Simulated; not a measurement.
Species: Zr+. Configuration: [Kr] 4d2 5s1. Calculated with a radial shooting solver on a logarithmic mesh with Libxc functionals: Dirac Kohn-Sham, PBEsol, spin-unpolarised, spherical densities, point nucleus; open shells are shared between the two j in proportion to 2j + 1; speed of light set to 1370.36 atomic units (10 times the physical value, a model run).

Normalised radial functions P(r) = r R(r) (large component), r in bohr:

```
   r/bohr * 3d5/2, o 4d5/2 (the largest magnitude, 1.47, reaches the edge; | marks zero, & curves that meet)
 0.005294                             &
 0.007117                             &
 0.009493                             &
  0.01266                             &
  0.01689                             &
  0.02252                             &
  0.03004                             &
  0.04007                             o*
  0.05344                             o *
  0.07127                             |o  *
  0.09506                             | o    *
   0.1278                             |  o       *
   0.1705                             |   o            *
   0.2274                             |    o                 *
   0.3032                             |     o                    *
   0.4045                             |    o                     *
   0.5394                             |o                    *
   0.7195                         o   |             *
   0.9596                    o        |      *
     1.28                 o           |  *
    1.707                o            |*
    2.277                  o          *
    3.061                     o       *
    4.083                         o   *
    5.445                           o *
    7.263                             &
    9.687                             &
```

3d5/2: eigenvalue -184.43 eV, 0 radial nodes, <r> = 0.452 bohr, 90 % of the charge inside 0.726 bohr. 4d5/2: eigenvalue -10.319 eV, 1 radial node at r = 0.579 bohr, <r> = 2.10 bohr, 90 % of the charge inside 3.39 bohr.

The calculation behind this took 0.18 s of wall time on one thread (processor not recorded).
